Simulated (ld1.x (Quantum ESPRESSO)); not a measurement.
# Pseudopotential generation for radon: ultrasoft, PBEsol, scalar-relativistic.

Input for ld1.x (Quantum ESPRESSO) 7.5:

```
&input
   title='Rn', zed=86., rel=1, dft='PBESOL', iswitch=3,
   config='[Xe] 4f14 5d10 6s2 6p6',
   nld=2, rlderiv=2.15, eminld=-4.0, emaxld=5.0, deld=0.02
 /
 &inputp
   pseudotype=3, tm=.true., lloc=-1, rcloc=1.30,
   nlcc=.false.,
   which_augfun='PSQ', rmatch_augfun_nc=.true.,
   file_pseudopw='Rn.UPF', file_wfcaegen='ae.wfc', file_wfcncgen='nc.wfc', file_beta='beta', file_chi='chi', file_wfcusgen='us.wfc'
 /
4
6S  1  0   2.00   0.00  1.25  1.65  0.0
6S  1  0   0.00  -1.05  1.25  1.65  0.0
6P  2  1   6.00   0.00  1.75  1.95  0.0
6P  2  1   0.00   1.65  1.75  1.95  0.0
 &test
   configts(1)='6s2 6p6'
 /
```

Command:

```bash
ld1.x < Rn.in > Rn.out
```

Resulting log (shortened: banner, matrices, multipoles, cross overlaps and the repeated all-electron block are left out):

```
[... start of the log left out ...]
     s(2P/2P) =  1.000000  <r> =   0.0580  <r2> =    0.0041  r(max) =   0.0449
     s(3S/3S) =  1.000000  <r> =   0.1631  <r2> =    0.0305  r(max) =   0.1508
     s(3P/3P) =  1.000000  <r> =   0.1660  <r2> =    0.0320  r(max) =   0.1527
     s(4S/4S) =  1.000000  <r> =   0.3566  <r2> =    0.1435  r(max) =   0.3356
     s(4P/4P) =  1.000000  <r> =   0.3818  <r2> =    0.1655  r(max) =   0.3572
     s(3D/3D) =  1.000000  <r> =   0.1506  <r2> =    0.0265  r(max) =   0.1235
     s(5S/5S) =  1.000000  <r> =   0.7685  <r2> =    0.6606  r(max) =   0.7194
     s(5P/5P) =  1.000000  <r> =   0.8706  <r2> =    0.8523  r(max) =   0.8051
     s(4D/4D) =  1.000000  <r> =   0.3989  <r2> =    0.1833  r(max) =   0.3617
     s(4F/4F) =  1.000000  <r> =   0.4072  <r2> =    0.1963  r(max) =   0.3192
     s(5D/5D) =  1.000000  <r> =   1.0770  <r2> =    1.3286  r(max) =   0.9353
     s(6S/6S) =  1.000000  <r> =   1.8619  <r2> =    3.9029  r(max) =   1.6416
     s(6P/6P) =  1.000000  <r> =   2.4744  <r2> =    7.0212  r(max) =   2.0558

     ------------------------ End of All-electron run ------------------------

     --------------------- Generating US pseudopotential ---------------------

      Generating local potential from pseudized AE potential:
      Matching radius rcloc =   1.3000

      Local pseudo, rcloc= 1.311 Estimated cut-off energy=    14.66 Ry
      Wfc-us  6S rcutus= 1.642  Estimated cut-off energy=    16.46 Ry
      Wfc-us  6S rcutus= 1.642  Estimated cut-off energy=    17.18 Ry
      Wfc-us  6P rcutus= 1.956  Estimated cut-off energy=    19.28 Ry
      Wfc-us  6P rcutus= 1.956  Estimated cut-off energy=    22.93 Ry

     Q pseudized with Bessel functions
     Expected ecutrho=     122.6706 due to l1=  0   l2=  1

 %%%%%%%%%%%%%%%%%%%%%%%%%%%%%%%%%%%%%%%%%%%%%%%%%%%%%%%%%%%%%%%%%%%%%%%%%%%%%%
     Error in routine chargeps (1):
     negative rho
 %%%%%%%%%%%%%%%%%%%%%%%%%%%%%%%%%%%%%%%%%%%%%%%%%%%%%%%%%%%%%%%%%%%%%%%%%%%%%%

     stopping ...
```

The run stopped because the spherical valence density built from the smooth waves and the augmentation charge turned negative at some radius.

The run took about 0.16 s on one core of a shared server CPU.
